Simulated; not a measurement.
Reactions of C2H7FSn, SMILES `C[CH2][SnH2][F]`.

Computed with an electronic-structure code on PBE0-D4/def2-TZVP structures; ΔE is electronic, products minus reactants. CBS: MP2 limit from def2 TZ/QZ plus the TZ coupled-cluster correction, frozen cores. This one scheme is used for every species, atoms too. Functionals use def2-TZVPP. B3LYP here is the variant with VWN-RPA as its local correlation; programs differ in this. Open shells (•) are unrestricted, without spin–orbit coupling. Spin–orbit coupling would lower the free atoms: a little for C, F; strongly for Sn. Elements past krypton have def2 core potentials. For Sn outer-core shells are correlated without core-valence functions, so the limit isn't a true one: a few kJ/mol of doubt a bond, and 10 to 20 or more in all where bonds break to atoms. Each species was taken in one conformer, which may not be the lowest.

| reaction | CCSD/CBS(def2) (kJ/mol) | ωB97M-V (kJ/mol) | B3LYP-D4 (kJ/mol) | MP2/CBS(def2) (kJ/mol) | CCSD(T)/CBS(def2) (kJ/mol) |
| --- | --- | --- | --- | --- | --- |
| `C[CH2][SnH2][F]` + tert-butylamine → `CCNC(C)(C)C` + `[F][SnH3]` | 67 | 57 | 58 | 72 | 66 |
| `C[CH2][SnH2][F]` + CH₃OH → `C[O][SnH2][F]` + ethane | -42 | -42 | -47 | -42 | -43 |
| `C[CH2][SnH2][F]` + `N[SiH]` → `CC[Si]N` + `[F][SnH3]` | -2 | -10 | -9 | -2 | -3 |
| `C[CH2][SnH2][F]` → `[CH3][SnH2][F]` + `[CH2]` (triplet) | 414 | 426 | 417 | 438 | 425 |
| `C[CH2][SnH2][F]` → `[F][SnH3]` + ethylene | 134 | 132 | 124 | 151 | 136 |
| `C[CH2][SnH2][F]` + `C[SiH2]O` → `CO[SiH2]C` + `[CH3][SnH2][F]` | 45 | 41 | 37 | 51 | 46 |
| `C[CH2][SnH2][F]` + H–F → `F[CH2][SnH2][F]` + CH₄ | 67 | 54 | 48 | 80 | 68 |
| `C[CH2][SnH2][F]` + `OC(F)(F)F` → `[F][SnH2][O]C(F)(F)F` + ethane | -58 | -59 | -63 | -55 | -58 |
| `C[CH2][SnH2][F]` + HCl → `[F][SnH2][CH2]Cl` + CH₄ | 23 | 19 | 16 | 21 | 22 |
| `C[CH2][SnH2][F]` → 2 C• + F• + 7 H• + Sn• | 3720 | 3745 | 3735 | 3777 | 3766 |

Largest T1 diagnostic: 0.015, for `N[SiH]`.

Wall-clock times of runs on species here (2 to 22 atoms): PBE0-D4/def2-TZVPP single point (21 runs), 0.15 to 6.5 s each on 2 to 4 threads, plus one NVIDIA H100 GPU for one of the runs; PBE0-D4/def2-TZVP vibrational analysis (19 runs), 1.2 s to 5.1 min each on 2 to 4 threads. They ran on various AMD EPYC, Arm Neoverse and Intel Xeon processors (where recorded). Some hosts and some GPUs were shared, and the program was a development build.
